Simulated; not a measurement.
Start from `C[CH2][Zn][CH3]` and change one element to get `C[CH2][Mg][CH3]`.

PBE0-D4/def2-TZVP geometries, multiplicity 1. Each molecule was computed in one conformer, which needn't be the lowest.

Scalar relativity is left out up to krypton.

```csv
property,`C[CH2][Zn][CH3]`
HOMO energy (PBE/def2-TZVPP) / eV,-5.65
LUMO energy (ωB97M-V/def2-TZVPP) / eV,1.31
LUMO energy (PBE/def2-TZVPP) / eV,-0.69
HOMO energy (PBE0/def2-TZVPP) / eV,-6.76
HOMO–LUMO gap (PBE/def2-TZVPP) / eV,4.96
HOMO–LUMO gap (PBE0/def2-TZVPP) / eV,6.80
```

Question: What does the change do to each property? (Estimate.)

Answer: The calculation gave: 
| property | `C[CH2][Mg][CH3]` | shift |
| --- | --- | --- |
| HOMO energy (PBE/def2-TZVPP) / eV | -4.97 | 0.68 |
| LUMO energy (ωB97M-V/def2-TZVPP) / eV | 0.48 | -0.83 |
| LUMO energy (PBE/def2-TZVPP) / eV | -1.15 | -0.46 |
| HOMO energy (PBE0/def2-TZVPP) / eV | -6.11 | 0.65 |
| HOMO–LUMO gap (PBE/def2-TZVPP) / eV | 3.82 | -1.14 |
| HOMO–LUMO gap (PBE0/def2-TZVPP) / eV | 5.60 | -1.20 |

With PBE0 the HOMO rises by 0.65 eV and the LUMO falls by 0.56 eV, so the gap narrows by about 1.21 eV. PBE moves the HOMO by 0.68 eV and ωB97M-V by 0.65 eV.

Positive LUMOs are unbound, so they and the gaps depend on the basis.

Wall times of runs on species here (12 atoms): PBE0-D4/def2-TZVPP single point (2 runs), 2 to 11 s each on 2 to 4 threads; PBE0-D4/def2-TZVP vibrational analysis (2 runs), 86 to 99 s each on 2 to 4 threads, plus one NVIDIA H100 GPU for one of the runs. They ran on AMD EPYC 7R13 or Arm Neoverse V2. The hosts and some GPUs were shared with other jobs. The program was a development build.
